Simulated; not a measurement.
Og0.7+, 117.3 electrons, occupied as [Kr] 4d10 4f14 5s2 5p(up 3, down 2.3) 5d10 5f14 6s2 6p6 6d10 7s2 7p6 (fractional occupations, a model configuration). Method: scalar-relativistic Kohn-Sham, PBEsol, spin-polarised, spherical densities, point nucleus; computed with a radial shooting solver on a logarithmic mesh with Libxc functionals.

Unscreened Slater integrals over Kohn-Sham orbitals (cm^-1). They are taken over the spin-up orbitals.

| integral | value |
|---|---|
| F0(7p,7p) | 78626 |
| F2(7p,7p) | 43087 |
| F0(7p,7s) | 90369 |
| G1(7p,7s) | 42344 |
| F0(7p,6d) | 95533 |
| F2(7p,6d) | 33569 |
| G1(7p,6d) | 12530 |
| G3(7p,6d) | 10755 |
| F0(7s,7s) | 114180 |
| F0(7s,6d) | 128170 |
| G2(7s,6d) | 42501 |
| F0(6d,6d) | 155340 |
| F2(6d,6d) | 84082 |
| F4(6d,6d) | 57421 |

The calculation behind this took 0.41 s of wall time on one thread (processor not recorded).
